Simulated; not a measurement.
Values are calculated unless marked as measured or tabulated.
The strontium ion Sr3+, 35 electrons, occupied as [Ar] 3d10 4s2 4p5 (the NIST ground configuration).

Level of theory: Dirac Kohn-Sham, LDA (Slater exchange, Perdew-Wang correlation), spin-unpolarised, spherical densities, point nucleus; open shells fill j = l - 1/2 first (a radial shooting solver on a logarithmic mesh with Libxc functionals).

Energy parts (eV):
part                       energy
total                  -86366.408
kinetic                 88940.970
electron-nucleus      -207487.101
Hartree                 34914.248
exchange-correlation    -2734.525

Orbitals (lengths in bohr, moments of r in powers of bohr):
orbital	occ.	eigenvalue (eV)	<r^2>
1s1/2	2	-15937.41	0.002071
2s1/2	2	-2184.551	0.03510
2p1/2	2	-1992.476	0.02673
2p3/2	4	-1924.187	0.02814
3s1/2	2	-362.8401	0.2789
3p1/2	2	-293.0479	0.2826
3p3/2	4	-282.5452	0.2946
3d3/2	4	-159.5251	0.2995
3d5/2	6	-157.6883	0.3038
4s1/2	2	-69.1167	1.984
4p1/2	2	-51.1739	2.474
4p3/2	3	-49.8605	2.569

The highest occupied level is 4p3/2 at -49.860 eV. The density falls to 0.001 e/bohr^3 at r = 3.15 bohr. For comparison, the ionisation energy in NIST's Atomic Spectra Database is 56.280 eV (semi-empirical). In exact Kohn-Sham theory the highest level is minus the ionisation energy, but local and semilocal functionals leave it too shallow, through self-interaction and a potential that decays too fast; potentials with the right tail come closer. Summed over all electrons, <r^2> = 22.19 bohr^2, which gives a Langevin (diamagnetic) susceptibility term of -17.6 x 10^-6 cm^3/mol.

Beside tabulated values, note that spin-unpolarised runs miss the spin-polarisation part of the exchange energy of open shells.

The run behind this took 0.13 s (wall time) on one thread (processor not recorded).
